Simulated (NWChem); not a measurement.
```tsv
	SMILES	formula	geometry optimised at
A	[Br][AlH][Br]	AlHBr2	PBE0/def2-SVP
B	[Cl][W](=[O])([Br])=[O]	WO2BrCl	PBE-D3(BJ)/def2-SVP
C	[OH][Sn][Cl]	SnHOCl, singlet	PBE0/def2-SVP
D	C#C[Si@@H](C)N	C3H7NSi	PBE-D3(BJ)/def2-SVP
```

Question: Rank by dipole moment, lowest first, as NWChem gives it at Hartree-Fock/def2-SVP; def2 core potentials past Kr. Flexible species stand in one conformer each, which need not be the lowest.

Answer: D (0.82 D), A (1.12 D), C (2.05 D), B (2.53 D)
